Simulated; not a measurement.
Question: Charge is removed step by step from the 2s down level of Al2+, starting from [He] 2s(up 1, down 1) 2p6 3s1. Calculated with a radial shooting solver on a logarithmic mesh with Libxc functionals: scalar-relativistic Kohn-Sham, r2SCAN, spin-polarised, spherical densities, finite nucleus; open shells are filled with parallel spins first; meta-GGA in the generalised Kohn-Sham scheme; Fermi nuclear charge, rms radius 3.061 fm. At the starting occupation the eigenvalue is -132.13 eV. Estimate the energy to remove one whole electron from this level, the eigenvalue at the end, and how far E(n) bends from a straight line.

Answer: Delta-SCF 146.32 eV; final eigenvalue -160.66 eV; the deviation from the straight line is -3.573 eV at 0.5 electron removed, the largest on the grid computed. Slater's transition state (half an electron removed) gives 146.30 eV. Integrating minus the eigenvalue over the occupation (Janak's theorem) gives 146.33 eV. In this scalar-relativistic scheme the density is built from large components alone, so the theorem holds only approximately. The mean slope of the eigenvalue, de/dn, is 28.5 eV per electron.

Run times: 5 timed runs behind this took 0.18 to 0.27 s of wall time each (median 0.2 s), on one thread (processor not recorded).
